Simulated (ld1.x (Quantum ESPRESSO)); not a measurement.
Building the RRKJ potential for barium (PBE, scalar-relativistic).

ld1.x (Quantum ESPRESSO) 7.5 input, shortened:

```
&input
   title='Ba', zed=56., rel=1, dft='PBE', iswitch=3,
   config='[Xe] 5d0 6s2 6p0'
 /
 &inputp
   pseudotype=2, tm=.false., rho0=0.005, lloc=-1, rcloc=3.40,
   nlcc=.true., new_core_ps=.true.
 /
3
6S  1  0   2.00   0.00  4.20  4.20  0.0
6P  2  1   0.00   0.00  3.20  3.20  0.0
5D  3  2   0.00   0.00  3.00  3.00  0.0
 &test
   configts(1)='5d0 6s2 6p0'
 /
```

All-electron outer shells of the reference configuration (PBE, scalar-relativistic, ld1.x):

```
shell  level (eV)  outermost node (bohr)  outermost maximum (bohr)
   5s      -33.67                   0.80                      1.47
   5p      -18.74                   0.86                      1.67
   6s       -3.23                   1.97                      4.16
   5d       -2.02                   1.00                      2.49
   6p       -1.24                   2.36                      5.40
```

Question: Does this generation succeed?

Answer: No. ld1.x (Quantum ESPRESSO) 7.5 stopped with "compute_chi: n is too large": the Bessel-function wave could not be built (negative determinant in compute_phi), and the routine for χ then failed on it.

The run behind this lasted 0.12 s of wall time on one thread (processor not recorded).
